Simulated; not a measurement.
Question: Species: Pu V. Configuration: [Rn] 5f4. Method: Dirac Kohn-Sham, PBE, spin-unpolarised, spherical densities, finite nucleus; open shells fill j = l - 1/2 first; Fermi nuclear charge, rms radius 5.8948 fm; computed with a radial shooting solver on a logarithmic mesh with Libxc functionals. Some entries of the table are withheld. Estimate them.

| orbital | occ. | eigenvalue (eV) | r(max) (bohr) |
|---|---|---|---|
| 1s1/2 | 2 | -121912.0 | 0.007818 |
| 2s1/2 | 2 | -22991.30 | 0.04700 |
| 2p1/2 | 2 | -22214.48 | (1) |
| 2p3/2 | 4 | -17953.77 | (2) |
| 3s1/2 | 2 | -5875.785 | 0.1328 |
| 3p1/2 | 2 | -5516.027 | (3) |
| 3p3/2 | 4 | -4528.810 | (4) |
| 3d3/2 | 4 | -3953.303 | 0.1082 |
| 3d5/2 | 6 | -3755.359 | 0.1130 |
| 4s1/2 | 2 | -1547.053 | 0.2951 |
| 4p1/2 | 2 | -1382.647 | 0.2907 |
| 4p3/2 | 4 | -1122.441 | 0.3258 |
| 4d3/2 | 4 | -859.2804 | 0.3132 |
| 4d5/2 | 6 | -811.7306 | 0.3232 |
| 4f5/2 | 6 | -465.5804 | 0.2735 |
| 4f7/2 | 8 | -452.9549 | 0.2778 |
| 5s1/2 | 2 | -378.8308 | 0.6098 |
| 5p1/2 | 2 | -313.7052 | 0.6257 |
| 5p3/2 | 4 | -250.3745 | 0.6975 |
| 5d3/2 | 4 | -154.3464 | 0.7491 |
| 5d5/2 | 6 | -144.8513 | 0.7723 |
| 6s1/2 | 2 | -88.9224 | 1.282 |
| 6p1/2 | 2 | -69.1785 | 1.387 |
| 6p3/2 | 4 | -57.7901 | 1.567 |
| 5f5/2 | 4 | -43.2869 | 0.9605 |
| 5f7/2 | 0 | -42.0541 | 0.9781 |

Answer: 
(1) 2p1/2 r(max) (bohr): 0.03331
(2) 2p3/2 r(max) (bohr): 0.04250
(3) 3p1/2 r(max) (bohr): 0.1227
(4) 3p3/2 r(max) (bohr): 0.1409

Timing: the run behind this took 0.22 s (wall time) on one thread (processor not recorded).
